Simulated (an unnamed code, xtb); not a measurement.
This triplet is an excited state, 1.59 eV above the relaxed singlet at the level B3LYP/cc-pVTZ // PBE0-D3(BJ)/def2-TZVP (unnamed code).

Species: C₂H₃ClSi, SMILES `C=C[Si]Cl` (excited triplet) (charge 0, multiplicity 3).

Q: Give a relaxed geometry from xtb with GFN2-xTB.

A: One answer among several that fit: the end point of this relaxation, one of several conformers (outside a Z-matrix the atoms follow the SMILES, hydrogens last).
Z-matrix (Å, degrees):
```
C
C 1 1.3488
H 2 1.0754 1 122.51
H 2 1.0765 3 116.73 1 -179.99
H 1 1.0801 2 119.54 3 -179.99
Si 1 1.8413 5 116.56 2 179.98
Cl 6 2.0561 1 120.69 5 179.99
```
